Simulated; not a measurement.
Mean bond length (Å) of eight silicon and germanium compounds: PBE-D3(BJ) beside B3LYP-D3(BJ), computed with an electronic-structure code for isolated molecules in the bases named; differences from unrounded values. The eight are the first of their class met in an unordered collection, after screening for sound electronic states; none was chosen by its value. Each level has its own optimised geometry.

| molecule | basis | B3LYP-D3(BJ) |
|---|---|---|
| C₃H₅ClSi, SMILES C#C[Si@@H](C)Cl | def2-SVP | 1.430 |
| C2H8FNSi2, SMILES C(=C)[Si@H](N[SiH3])F | def2-SVP | 1.429 |
| C₂H₈ClNSi, SMILES C[C@H](N)[SiH2]Cl | def2-SVP | 1.368 |
| CH₇ClGeSi, SMILES Cl[SiH2][CH2][GeH3] | def2-SVP | 1.574 |
| BF₂H₃O₂Si, SMILES OB(O)[SiH](F)F | def2-SVP | 1.428 |
| Si(Cl)2(Br)(NH2) (BrCl2H2NSi), SMILES N[Si](Cl)(Cl)Br | def2-SVP | 1.681 |
| C2H6OSi2, SMILES C1[SiH2][Si@@H](C=1)O | def2-SVP | 1.529 |
| C2H3Cl2FSi, SMILES F/C(=C/Cl)[SiH2]Cl | def2-SVP | 1.556 |

### Question
Estimate the PBE-D3(BJ) values and say how PBE-D3(BJ) differs from B3LYP-D3(BJ) over the set. (An estimate is asked for; the answer gives what the named calculation found.)

### Answer

| molecule | PBE-D3(BJ) | difference |
|---|---|---|
| C₃H₅ClSi, SMILES C#C[Si@@H](C)Cl | 1.437 | 0.008 |
| C2H8FNSi2, SMILES C(=C)[Si@H](N[SiH3])F | 1.439 | 0.010 |
| C₂H₈ClNSi, SMILES C[C@H](N)[SiH2]Cl | 1.376 | 0.008 |
| CH₇ClGeSi, SMILES Cl[SiH2][CH2][GeH3] | 1.583 | 0.008 |
| BF₂H₃O₂Si, SMILES OB(O)[SiH](F)F | 1.438 | 0.010 |
| Si(Cl)2(Br)(NH2) (BrCl2H2NSi), SMILES N[Si](Cl)(Cl)Br | 1.688 | 0.007 |
| C2H6OSi2, SMILES C1[SiH2][Si@@H](C=1)O | 1.539 | 0.010 |
| C2H3Cl2FSi, SMILES F/C(=C/Cl)[SiH2]Cl | 1.564 | 0.008 |
PBE-D3(BJ) lies below B3LYP-D3(BJ) in 0 and above it in 8 of the eight; the mean signed difference is 0.009 and the largest 0.010 Å.
